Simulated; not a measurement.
`S[Si]1([ZnH])N[SiH2]1`. Charge 0, multiplicity 1.

```csv
atom,x (Å),y (Å),z (Å)
S1,-0.5974,1.6867,-1.8215
Si2,0.2836,0.2969,-0.4344
Zn3,2.6199,0.2190,-0.8439
N4,-0.3167,0.3127,1.1971
Si5,-0.9710,-1.2016,0.6752
H6,-1.8789,1.3566,-1.5839
H7,4.1509,0.1065,-1.0852
H8,-0.3390,0.9231,1.9966
H9,-0.5012,-2.4254,1.3810
H10,-2.4502,-1.2746,0.5191
```

Problem. What are the harmonic wavenumbers in cm⁻¹ at PBE0-D4/def2-TZVP (finite differences of forces, unscaled)? (An estimate is asked.)

Solution. The program gave: 72, 100, 126, 170, 235, 271, 345, 412, 420, 465, 511, 528, 648, 651, 714, 765, 905, 957, 1002, 1861, 2194, 2201, 2697, 3636.

Problem. Is this a minimum?

Solution. Yes, all 24 modes are real.

Problem. Give the ideal-gas thermochemistry at 298.15 K and 1 bar (rigid rotor, harmonic oscillator; point group C1, symmetry number 1).

Solution. Zero-point energy 130.9 kJ/mol; H(298) − E = 156.6 kJ/mol; entropy 394.0 J/(mol·K), of which translation 173.1, rotation 124.6, vibration 96.3; G(298) − E = 39.1 kJ/mol. Modes under 100 cm⁻¹ are hindered rotations or soft bends, so the harmonic entropy is rough.

Wall times of runs on this molecule (10 atoms): PBE0-D4/def2-TZVP relaxation, 74 s; PBE0-D4/def2-TZVP vibrational analysis, 3.3 min. They ran on 4 threads of Arm Neoverse V2. The hosts were shared, so the times are rough. The program was a development build.
